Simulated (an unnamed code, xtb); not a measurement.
## A geometry optimisation of C5H8BN with r2SCAN-D4/def2-SVP

The starting geometry of this gas-phase singlet was built from a drawn formula by distance geometry and a force field; its bonds are those of `B[C@@H]1C=CC(N)=C1`.

```xyz
15

C     0.0306    1.0610   -0.1301
C     0.2592    0.3356    1.1654
C     1.4626   -0.3550    1.0845
C     2.0070   -0.1425   -0.2205
C     1.2474    0.6587   -0.9617
B     0.0224    2.6522    0.1144
N     3.2411   -0.7309   -0.6938
H    -0.4442    3.3499   -0.6966
H     0.8402    3.1546    0.8039
H    -0.8799    0.7137   -0.5762
H    -0.3367    0.3637    2.0394
H     1.8295   -0.9502    1.8561
H     3.7508   -1.3366   -0.0738
H     3.5648   -0.5373   -1.6546
H     1.4418    0.9594   -1.9342
```

Task: Predict what it relaxes into with r2SCAN-D4/def2-SVP.

Result: A new bond forms, giving a structure given below by its coordinates. Contacts that close: C5–B6 (2.58 → 1.70 Å).

The energy falls by 1.36 eV over 17 steps:

```tsv
step	E − E(last) (eV)
1	1.358
3	0.562
5	0.247
6	0.118
8	0.087
10	0.017
12	0.009
13	0.008
15	0.000
17	0.000
```

Final geometry (Å):

```
atom    x (Å)    y (Å)    z (Å)
   C  -0.2409   0.8631  -0.0592
   C   0.0894   0.1745   1.1557
   C   1.3657  -0.3609   1.0886
   C   1.9067  -0.0428  -0.1914
   C   0.9464   0.7263  -0.9341
   B   0.7231   2.2371  -0.1811
   N   3.1390  -0.3820  -0.6261
   H   0.3203   3.1149  -0.9140
   H   1.4427   2.4899   0.7563
   H  -1.2577   1.0034  -0.4307
   H  -0.5521   0.1495   2.0405
   H   1.9156  -0.8347   1.9040
   H   3.8276  -0.7265   0.0299
   H   3.4882   0.0071  -1.4918
   H   0.9227   0.7773  -2.0244
```

From the same start GFN2-xTB reaches the same bonding as this run.

No frequencies were run, so the end isn't proven a minimum. Run with the unnamed code, 3.2 min on 2 threads of Intel(R) Xeon(R) Processor @ 2.50GHz (Skylake/Cascade Lake) (shared host).
